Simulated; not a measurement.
Pu+, configuration [Rn] 5f(5/2: 5, 7/2: 0) 6d(3/2: 1, 5/2: 0) 7s1 (not the ground configuration).

Method: Dirac Kohn-Sham, PBE, spin-unpolarised, spherical densities, finite nucleus; Fermi nuclear charge, rms radius 5.8948 fm; computed with a radial shooting solver on a logarithmic mesh with Libxc functionals.

Energy parts (Ry):
part                        energy
total                  -59338.9391
kinetic                 73412.1323
electron-nucleus      -153772.9997
Hartree                 22017.4988
exchange-correlation     -995.5706

Orbitals (lengths in bohr, moments of r in powers of bohr):
[
 {"orbital": "1s1/2", "occ.": "2", "eigenvalue (Ry)": "-8957.894", "<r^4>": "1.750e-07"},
 {"orbital": "2s1/2", "occ.": "2", "eigenvalue (Ry)": "-1687.332", "<r^4>": "0.00002348"},
 {"orbital": "2p1/2", "occ.": "2", "eigenvalue (Ry)": "-1630.241", "<r^4>": "0.00001330"},
 {"orbital": "2p3/2", "occ.": "4", "eigenvalue (Ry)": "-1317.081", "<r^4>": "0.00002605"},
 {"orbital": "3s1/2", "occ.": "2", "eigenvalue (Ry)": "-429.3479", "<r^4>": "0.0008337"},
 {"orbital": "3p1/2", "occ.": "2", "eigenvalue (Ry)": "-402.9071", "<r^4>": "0.0007028"},
 {"orbital": "3p3/2", "occ.": "4", "eigenvalue (Ry)": "-330.3473", "<r^4>": "0.001146"},
 {"orbital": "3d3/2", "occ.": "4", "eigenvalue (Ry)": "-288.0487", "<r^4>": "0.0007212"},
 {"orbital": "3d5/2", "occ.": "6", "eigenvalue (Ry)": "-273.4996", "<r^4>": "0.0008286"},
 {"orbital": "4s1/2", "occ.": "2", "eigenvalue (Ry)": "-111.2003", "<r^4>": "0.01673"},
 {"orbital": "4p1/2", "occ.": "2", "eigenvalue (Ry)": "-99.11669", "<r^4>": "0.01691"},
 {"orbital": "4p3/2", "occ.": "4", "eigenvalue (Ry)": "-79.99375", "<r^4>": "0.02630"},
 {"orbital": "4d3/2", "occ.": "4", "eigenvalue (Ry)": "-60.65135", "<r^4>": "0.02725"},
 {"orbital": "4d5/2", "occ.": "6", "eigenvalue (Ry)": "-57.15696", "<r^4>": "0.03075"},
 {"orbital": "4f5/2", "occ.": "6", "eigenvalue (Ry)": "-31.71295", "<r^4>": "0.03158"},
 {"orbital": "4f7/2", "occ.": "8", "eigenvalue (Ry)": "-30.78529", "<r^4>": "0.03347"},
 {"orbital": "5s1/2", "occ.": "2", "eigenvalue (Ry)": "-25.35460", "<r^4>": "0.2942"},
 {"orbital": "5p1/2", "occ.": "2", "eigenvalue (Ry)": "-20.57112", "<r^4>": "0.3494"},
 {"orbital": "5p3/2", "occ.": "4", "eigenvalue (Ry)": "-15.92720", "<r^4>": "0.5484"},
 {"orbital": "5d3/2", "occ.": "4", "eigenvalue (Ry)": "-8.88447", "<r^4>": "0.9090"},
 {"orbital": "5d5/2", "occ.": "6", "eigenvalue (Ry)": "-8.19180", "<r^4>": "1.040"},
 {"orbital": "6s1/2", "occ.": "2", "eigenvalue (Ry)": "-4.22254", "<r^4>": "7.093"},
 {"orbital": "6p1/2", "occ.": "2", "eigenvalue (Ry)": "-2.82429", "<r^4>": "11.54"},
 {"orbital": "6p3/2", "occ.": "4", "eigenvalue (Ry)": "-2.07003", "<r^4>": "20.89"},
 {"orbital": "5f5/2", "occ.": "5", "eigenvalue (Ry)": "-0.83949", "<r^4>": "10.75"},
 {"orbital": "5f7/2", "occ.": "0", "eigenvalue (Ry)": "-0.75912", "<r^4>": "12.74"},
 {"orbital": "7s1/2", "occ.": "1", "eigenvalue (Ry)": "-0.69797", "<r^4>": "336.3"},
 {"orbital": "6d3/2", "occ.": "1", "eigenvalue (Ry)": "-0.59895", "<r^4>": "152.5"},
 {"orbital": "6d5/2", "occ.": "0", "eigenvalue (Ry)": "-0.55233", "<r^4>": "189.4"}
]

The highest occupied level is 6d3/2 at -8.149 eV. The configuration is held as typed, so some empty levels lie below it. Summed over all electrons, <r^2> = 77.26 bohr^2, which gives a Langevin (diamagnetic) susceptibility term of -61.2 x 10^-6 cm^3/mol.

Run time: the calculation behind this needed 0.24 s (wall time) on one thread (processor not recorded).
